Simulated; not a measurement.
C2H6Be: structure from calculated spectroscopic constants

These gas-phase data were calculated for one isomer of C2H6Be at BLYP-D3(BJ)/def2-SVP (harmonic, unscaled wavenumbers; equilibrium rotational constants with average atomic masses):

| Property | Result |
| --- | --- |
| rotational constants | 78.98, 5.157, 5.157 GHz |
| all wavenumbers above 1500 cm⁻¹ | 2992, 2992, 2991, 2991, 2923, 2922 |
| dipole moment | 0.00 D (PBE0/def2-TZVPD) |

Candidates:

(1) `[CH3][Be][CH3]`, a singlet
(2) `[BeH][CH2]C`, a singlet

Problem. Assign the data to one candidate and say why.

Solution. Candidate (1). 6 modes lie between 2750 and 3290 cm⁻¹, one for each C–H bond, while (2) has 5.

The same quantities for all candidates:

```tsv
	rotational constants (GHz)	wavenumbers above 1500 cm⁻¹	dipole (D)	E above the lowest, BLYP-D3(BJ)/def2-SVP (kcal/mol)
(1)	78.98, 5.157, 5.157	2992, 2992, 2991, 2991, 2923, 2922	0.00	0.0
(2)	35, 8.674, 7.613	3010, 2999, 2936, 2922, 2892, 2130	0.58	15.9
```

Harmonic stretches to hydrogen usually lie a few per cent above observed fundamentals. Programs: an electronic-structure code.

Time and hardware: 6 timed runs behind this (inputs of 9 atoms) took 2.1 to 36 s of wall time each (median 3.3 s), on 2 threads of Intel Xeon at 2.7 GHz. Launch command: `dft run input.yaml --threads 2 --pin off --max-ram 4350MiB --events-out events.jsonl --progress --plain --runs-dir runs`. The hosts were shared, and the program was a development build.
